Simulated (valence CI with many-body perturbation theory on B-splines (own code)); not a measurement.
# Forbidden lines of Db⁺

Level of theory: configuration interaction combined with many-body perturbation theory (CI+MBPT): four valence electrons over a frozen Dirac-Fock core [Rn] 5f14, a basis of 9 s, 9 p, 10 d, 8 f, 5 g, 3 h, 1 i functions for each j, with the one-electron correlation potential Σ1, the two-electron term Σ2, the three-electron term Σ3, Breit, model QED; selected CI, second order for the rest, scaled by the run's own slope (own B-spline code, finite nucleus).

For open d shells near neutrality this method errs by about 400 cm⁻¹ on average, and by 1,000 to 3,000 in the worst levels. Among the levels kept, up to 340 cm⁻¹ of a level comes from second order outside the variational space, and about a tenth of that is noise between levels of different J, which matters for small intervals.

Lines 1 to 50 of 117 in falling wavelength, among levels below 47226 cm⁻¹, chosen from the decays that carry over 1 % of a level's rate. Wavelengths and rates use the calculated energies, so an error of 400 cm⁻¹ moves a line at 1980 nm by 7.9 % and its rate by three times that or more. Electric multipoles are in the length gauge, E1 and E2 with the static RPA response of the core. Weak lines are less certain than strong ones. Lines between different terms over intervals too small for the method are left out, as are lines whose strength nearly cancels. Branching is blank where the lifetime is uncertain.

Names give the largest LS component (configuration and term), which can be under half, so a name can repeat, a term be missing and a line seem to break the LS rules; names also repeat where a configuration has a term twice. Letters in brackets count levels of one name in rising energy.

| λ vac (nm) | Upper | Lower | Type | A (s⁻¹) | Branch % |
| --- | --- | --- | --- | --- | --- |
| 6101 | 6d³7s ⁵F_5 | 6d³7s ⁵F_4 [b] | M1 | 6.34e-02 | 10.6 |
| 5004 | 6d³7s ⁵F_2 | 6d³7s ⁵F_1 | M1 | 3.30e-01 |  |
| 4036 | 6d³7s ⁵F_4 [a] | 6d³7s ⁵F_3 | M1 | 3.51e-01 | 7.3 |
| 3815 | 6d³7s ³H_5 [a] | 6d³7s ³H_4 [a] | M1 | 3.62e-01 | 3.1 |
| 3221 | 6d³7s ⁵F_3 | 6d³7s ⁵F_2 | M1 | 1.71e+00 | 53.5 |
| 3146 | 6d³7s ⁵F_5 | 6d³7s ⁵F_4 [a] | M1 | 4.18e-01 | 70.0 |
| 2908 | 6d²7s² ³P_1 | 6d²7s² ³P_0 | M1 | 4.36e-01 | 52.2 |
| 2804 | 6d³7s ⁵P_3 | 6d³7s ⁵P_2 | M1 | 3.89e-01 | 5.5 |
| 2489 | 6d³7s ⁵F_4 [b] | 6d³7s ⁵F_3 | M1 | 1.66e+00 | 19.5 |
| 2054 | 6d³7s ³H_4 [b] | 6d³7s ³H_4 [a] | M1 | 9.90e-01 | 2.7 |
| 2050 | 6d²7s² ³F_4 | 6d²7s² ³F_3 | M1 | 1.65e+00 | 98.7 |
| 1980 | 6d³7s ⁵F_1 | 6d²7s² ³P_0 | M1 | 6.77e-01 | 76.4 |
| 1958 | 6d³7s ³H_6 | 6d³7s ³H_5 [a] | M1 | 1.53e+00 | 25.6 |
| 1943 | 6d³7s ⁵P_1 | 6d²7s² ¹D_2 | M1 | 4.04e-01 | 5.2 |
| 1943 | 6d³7s ⁵F_2 | 6d²7s² ³F_3 | M1 | 9.86e-02 |  |
| 1859 | 6d³7s ³H_5 [b] | 6d³7s ³H_4 [b] | M1 | 2.70e+00 | 11.6 |
| 1822 | 6d³7s ³H_4 [a] | 6d³7s ⁵F_5 | M1 | 1.80e-01 | 1.0 |
| 1797 | 6d³7s ⁵P_2 | 6d²7s² ¹D_2 | M1 | 4.86e-01 | 3.7 |
| 1720 | 6d²7s² ³P_0 | 6d²7s² ³F_2 | E2 | 2.69e-03 | 100.0 |
| 1716 | 6d³7s ³H_4 [b] | 6d³7s ³G_3 | M1 | 1.52e+00 | 4.2 |
| 1709 | 6d³7s ⁵F_4 [a] | 6d²7s² ³F_4 | M1 | 7.47e-01 | 15.6 |
| 1416 | 6d³7s ⁵F_3 | 6d²7s² ³P_2 | M1 | 1.48e+00 | 46.2 |
| 1403 | 6d³7s ³H_4 [a] | 6d³7s ⁵F_4 [b] | M1 | 1.19e+00 | 6.9 |
| 1370 | 6d²7s² ¹D_2 | 6d³7s ⁵F_1 | M1 | 1.05e+00 | 6.9 |
| 1353 | 6d³7s ⁵F_4 [b] | 6d²7s² ³F_4 | M1 | 1.24e+00 | 14.5 |
| 1311 | 6d³7s ³H_5 [b] | 6d³7s ³H_5 [a] | M1 | 3.22e+00 | 13.9 |
| 1297 | 6d³7s ³G_3 | 6d³7s ⁵F_4 [a] | M1 | 5.92e-01 | 1.6 |
| 1296 | 6d²7s² ³F_3 | 6d²7s² ³F_2 | M1 | 9.48e+00 | 100.0 |
| 1288 | 6d³7s ⁵P_2 | 6d³7s ⁵F_3 | M1 | 8.54e-01 | 6.5 |
| 1233 | 6d³7s ³H_5 [a] | 6d³7s ⁵F_5 | M1 | 5.22e+00 | 45.0 |
| 1154 | 6d³7s ³H_4 [a] | 6d³7s ⁵F_4 [a] | M1 | 9.98e-01 | 5.8 |
| 1123 | 6d²7s² ³P_2 | 6d²7s² ³F_2 | M1 | 2.99e+00 | 99.7 |
| 1122 | 6d²7s² ¹D_2 | 6d²7s² ³P_1 | M1 | 1.77e+00 | 11.6 |
| 1107 | 6d³7s ⁵F_5 | 6d²7s² ³F_4 | M1 | 6.05e-02 | 10.1 |
| 1107 | 6d³7s ⁵F_5 | 6d²7s² ³F_4 | E2 | 1.03e-02 | 1.7 |
| 1095 | 6d³7s ⁵P_3 | 6d²7s² ¹D_2 | M1 | 1.33e+00 | 19.0 |
| 1081 | 6d²7s² ³P_1 | 6d²7s² ³F_2 | M1 | 3.97e-01 | 47.5 |
| 1080 | 6d²7s² ¹D_2 | 6d²7s² ³P_2 | M1 | 9.50e+00 | 62.3 |
| 1026 | 6d³7s ³H_5 [a] | 6d³7s ⁵F_4 [b] | M1 | 8.94e-01 | 7.7 |
| 981.6 | 6d³7s ³G_3 | 6d³7s ⁵F_3 | M1 | 8.55e-01 | 2.4 |
| 957.0 | 6d³7s ⁵P_1 | 6d³7s ⁵F_2 | M1 | 8.33e-02 | 1.1 |
| 956.9 | 6d²7s² ¹D_2 | 6d²7s² ³F_3 | M1 | 2.10e+00 | 13.8 |
| 932.0 | 6d³7s ⁵F_4 [a] | 6d²7s² ³F_3 | M1 | 3.63e+00 | 75.6 |
| 920.4 | 6d³7s ⁵F_1 | 6d²7s² ³F_2 | M1 | 8.45e-02 | 9.5 |
| 920.4 | 6d³7s ⁵F_1 | 6d²7s² ³F_2 | E2 | 2.40e-02 | 2.7 |
| 920.2 | 6d³7s ⁵P_2 | 6d³7s ⁵F_2 | M1 | 6.07e-01 | 4.6 |
| 897.2 | 6d³7s ³H_4 [a] | 6d³7s ⁵F_3 | M1 | 4.12e+00 | 23.8 |
| 885.8 | 6d³7s ³H_5 [a] | 6d³7s ⁵F_4 [a] | M1 | 2.33e+00 | 20.1 |
| 815.0 | 6d³7s ⁵F_4 [b] | 6d²7s² ³F_3 | M1 | 5.13e+00 | 60.3 |
| 803.3 | 6d³7s ⁵P_1 | 6d³7s ⁵F_1 | E2 | 9.25e-02 | 1.2 |

Run time: the calculation behind this took 9.7 min of wall time on one thread of Intel Xeon at 2.3 GHz. The host was shared, so the time is rough.
